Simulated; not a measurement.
Species: Cs II. Configuration: [Xe]. Method: Dirac Kohn-Sham, LDA (Slater exchange, Perdew-Zunger correlation), spin-unpolarised, spherical densities, finite nucleus; Fermi nuclear charge, rms radius 4.8041 fm; computed with a radial shooting solver on a logarithmic mesh with Libxc functionals.

Unscreened Slater integrals over Kohn-Sham orbitals (cm^-1). Large and small components are both included. Empty in this configuration: 6s1/2.

| integral | value |
|---|---|
| F0(5p3/2,5p3/2) | 94221 |
| F2(5p3/2,5p3/2) | 50390 |
| F0(5p3/2,5p1/2) | 96351 |
| G2(5p3/2,5p1/2) | 51255 |
| F0(5p3/2,5s1/2) | 102430 |
| G1(5p3/2,5s1/2) | 66735 |
| F0(5p3/2,4d5/2) | 118760 |
| F2(5p3/2,4d5/2) | 32288 |
| G1(5p3/2,4d5/2) | 9390.5 |
| G3(5p3/2,4d5/2) | 8933.7 |
| F0(5p3/2,6s1/2) | 52618 |
| G1(5p3/2,6s1/2) | 4996.1 |
| F0(5p1/2,5p1/2) | 98673 |
| F0(5p1/2,5s1/2) | 105350 |
| G1(5p1/2,5s1/2) | 70990 |
| F0(5p1/2,4d5/2) | 123730 |
| G3(5p1/2,4d5/2) | 10270 |
| F0(5p1/2,6s1/2) | 52921 |
| G1(5p1/2,6s1/2) | 4356.9 |
| F0(5s1/2,5s1/2) | 113880 |
| F0(5s1/2,4d5/2) | 139540 |
| G2(5s1/2,4d5/2) | 16385 |
| F0(5s1/2,6s1/2) | 53775 |
| G0(5s1/2,6s1/2) | 2497.7 |
| F0(4d5/2,4d5/2) | 235090 |
| F2(4d5/2,4d5/2) | 119170 |
| F4(4d5/2,4d5/2) | 79334 |
| F0(4d5/2,6s1/2) | 56600 |
| G2(4d5/2,6s1/2) | 1651.4 |
| F0(6s1/2,6s1/2) | 42646 |

Time and hardware: the run behind this took 0.13 s (wall time) on one thread (processor not recorded).
